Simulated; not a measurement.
Reactions of `C[SiH2]CC=O`.

Gas-phase electronic energies from the program, PBE0-D4/def2-TZVP geometries. CBS: MP2 limit from def2 TZ/QZ plus the TZ coupled-cluster correction, frozen cores. This one scheme is used for every species. Functionals use def2-TZVPP. For Mg outer-core shells are correlated without core-valence functions, which leaves a few kJ/mol of doubt a bond. One conformer a species, not always the lowest.

| reaction | r2SCAN-D4 (kcal/mol) | PBE-D4 (kcal/mol) | CCSD(T)/CBS(def2) (kcal/mol) |
| --- | --- | --- | --- |
| `C[SiH2]CC=O` → `C[Si]1(C)CO1` | -10.9 | -9.6 | -9.4 |
| `C[SiH2]CC=O` → `CC(C)O[SiH]` | 11.3 | 9.3 | 7.0 |
| `C[SiH2]CC=O` + `[SH][Mg][Cl]` → `C[S][Mg][Cl]` + `O=CC[SiH3]` | 18.8 | 17.4 | 18.2 |
| `C[SiH2]CC=O` → `CC=O` + `C[SiH]` | 59.2 | 55.0 | 55.5 |
| `C[SiH2]CC=O` → `CCC=O` + `[SiH2]` | 71.5 | 67.0 | 66.1 |
| `C[SiH2]CC=O` + `BNC=C` → `BN(C=C)[SiH2]C` + `CC=O` | -8.2 | -7.4 | -9.7 |
| `C[SiH2]CC=O` + H₂ → `O=CC[SiH3]` + CH₄ | -5.2 | -5.2 | -5.6 |
| `C[SiH2]CC=O` + HCl → `C[SiH2]Cl` + `CC=O` | -25.7 | -24.3 | -24.8 |
| `C[SiH2]CC=O` + H₂O → `O=CC[SiH2]O` + CH₄ | -27.4 | -24.6 | -25.1 |
| `C[SiH2]CC=O` + `[SiH3]S` → `O=CS[SiH3]` + `C[SiH2]C` | -7.9 | -8.5 | -4.8 |

Largest T1 diagnostic: 0.017, for `O=CS[SiH3]`.

Wall times of runs on species here (2 to 16 atoms): PBE-D4/def2-TZVPP single point (21 runs), 0.1 to 4.5 s each; PBE0-D4/def2-TZVP vibrational analysis (20 runs), 0.15 s to 5.8 min each. They ran on 2 to 4 threads of various AMD EPYC and Arm Neoverse processors (where recorded). Some hosts were shared, so the times are rough. The program was a development build.
